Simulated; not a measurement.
Consider the silylene formation by 1,1-elimination: `O[SiH2]C[SiH](O)Cl` → `OC[SiH2]O` + `[SiH]Cl`.

Computed with an electronic-structure code on PBE0-D4/def2-TZVP structures; ΔE is electronic, products minus reactants. CCSD(T)/CBS is the MP2 limit (def2-TZVPP, def2-QZVPP) plus CCSD(T) − MP2 in def2-TZVPP, frozen cores. This one scheme is used for every species. Functionals use def2-TZVPP. Each species was taken in one conformer, which may not be the lowest.

**Question.** Is it downhill or uphill in electronic energy at CCSD(T)/CBS, and by how much? (An estimate is asked.)

**Answer.** The program gave: Uphill: ΔE = +450.2 kJ/mol.

**Question.** What do these levels give: r2SCAN-D4, PBE0-D4, r2SCAN, HF/def2-TZVPP, MP2/def2-TZVPP, SCS-MP2/def2-QZVPP? (Estimate.)

**Answer.** The program gave: r2SCAN-D4 463.7, PBE0-D4 449.2, r2SCAN 459.6, HF/def2-TZVPP 426.8, MP2/def2-TZVPP 472.6, SCS-MP2/def2-QZVPP 457.0 kJ/mol.

Largest T1 diagnostic among the species: 0.013.

The D4 term adds +24.6 kJ/mol with B3LYP and +13.6 kJ/mol with PBE0; it sums over pairs of atoms, weighted by their polarisabilities, and B3LYP, whose exchange is more repulsive, gets the larger term. From PBE to PBE0 (25 % exact exchange), in def2-TZVPP and without D4, ΔE moves by +23.2 kJ/mol.

B3LYP here is the variant with VWN-RPA as its local correlation; programs differ in this.

Wall times of runs on species here (3 to 13 atoms): PBE0-D4/def2-TZVPP single point (3 runs), 0.91 to 8 s each on 2 threads, plus one NVIDIA H100 GPU for one of the runs; PBE0-D4/def2-TZVP vibrational analysis (2 runs), 11 s to 2.7 min each on 2 threads. They ran on AMD EPYC 7R13 or Arm Neoverse V1 (where recorded). Some hosts and some GPUs were shared with other jobs. The program was a development build.
